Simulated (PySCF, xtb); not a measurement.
Ga(H)(OH)(OMe) (CH5GaO2), SMILES [OH][GaH][O]C.

xtb with GFN2-xTB at its own geometry gives an orbital gap of 4.57 eV and a dipole moment of 1.44 D.

Geometry: PBE-D3(BJ)/def2-SVP. The structure was generated by enumeration; whether it is a known compound was not checked. One conformer was computed; it need not be the lowest.

### Question
What does CAM-B3LYP/def2-TZVP (PySCF) give? (The exact figures need the calculation; the answer reports its results.)

### Answer
gap 9.43 eV (levels -9.19 and 0.25 eV), dipole 1.83 D.
